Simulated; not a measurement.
Results of a calculation; reference values are marked as such.
All-electron atom: S3+ in [Ne] 3s1 3p1 3d1 (not the ground configuration). Level of theory: non-relativistic Kohn-Sham, LDA (Slater exchange, Perdew-Zunger correlation), spin-polarised, spherical densities, point nucleus; open shells are filled with parallel spins first (a radial shooting solver on a logarithmic mesh with Libxc functionals).

Unscreened Slater integrals over Kohn-Sham orbitals (cm^-1). They are taken over the spin-up orbitals.

F0(3d,3d): 104590
F2(3d,3d): 52272
F4(3d,3d): 33419
F0(3d,3p): 111890
F2(3d,3p): 55834
G1(3d,3p): 69948
G3(3d,3p): 42966
F0(3d,3s): 115630
G2(3d,3s): 53787
F0(3d,2p): 139150
F2(3d,2p): 21749
G1(3d,2p): 13557
G3(3d,2p): 7619.8
F0(3p,3p): 121390
F2(3p,3p): 62139
F0(3p,3s): 125960
G1(3p,3s): 84465
F0(3p,2p): 163910
F2(3p,2p): 30929
G0(3p,2p): 12938
G2(3p,2p): 12974
F0(3s,3s): 131160
F0(3s,2p): 173420
G1(3s,2p): 14289
F0(2p,2p): 456010
F2(2p,2p): 210920

Derived for the open shells (J is the average intra-shell exchange parameter used in DFT+U). 3p: J = F2/5 = 12430 cm^-1. 3d: Racah B = F2/49 - 5 F4/441 = 687.9 cm^-1, C = 35 F4/441 = 2652 cm^-1, C/B = 3.86, F4/F2 = 0.639, J = (F2 + F4)/14 = 6121 cm^-1.

Run time: the calculation behind this took 0.16 s (wall time) on one thread (processor not recorded).
